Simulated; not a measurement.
Problem. Am II, 94 electrons, occupied as [Rn] 5f7 7s1. Method: scalar-relativistic Kohn-Sham, Slater X-alpha with alpha = 0.854, spin-unpolarised, spherical densities, point nucleus; computed with a radial shooting solver on a logarithmic mesh with Libxc functionals. Some entries of the table are withheld. Estimate them.

| orbital | occ. | eigenvalue (eV) | <r> (bohr) |
|---|---|---|---|
| 1s | 2 | (1) | 0.01298 |
| 2s | 2 | -23882.94 | 0.05446 |
| 2p | 6 | -19608.33 | 0.05123 |
| 3s | 2 | -6110.538 | (2) |
| 3p | 6 | -4933.016 | 0.1455 |
| 3d | 10 | -3967.175 | 0.1325 |
| 4s | 2 | -1596.314 | (3) |
| 4p | 6 | (4) | (5) |
| 4d | 10 | -843.8002 | 0.3389 |
| 4f | 14 | -459.9543 | 0.3314 |
| 5s | 2 | -365.5340 | 0.6224 |
| 5p | 6 | -244.0362 | 0.7023 |
| 5d | 10 | -121.4031 | 0.8175 |
| 6s | 2 | -59.2474 | 1.372 |
| 6p | 6 | -30.6838 | 1.717 |
| 5f | 7 | -10.9888 | 1.285 |
| 7s | 1 | -9.4135 | (6) |

Solution. 
(1) 1s eigenvalue (eV): -125886.3
(2) 3s <r> (bohr): 0.1405
(3) 4s <r> (bohr): 0.3029
(4) 4p eigenvalue (eV): -1211.635
(5) 4p <r> (bohr): 0.3277
(6) 7s <r> (bohr): 3.604

The calculation behind this took 0.25 s of wall time on one thread (processor not recorded).
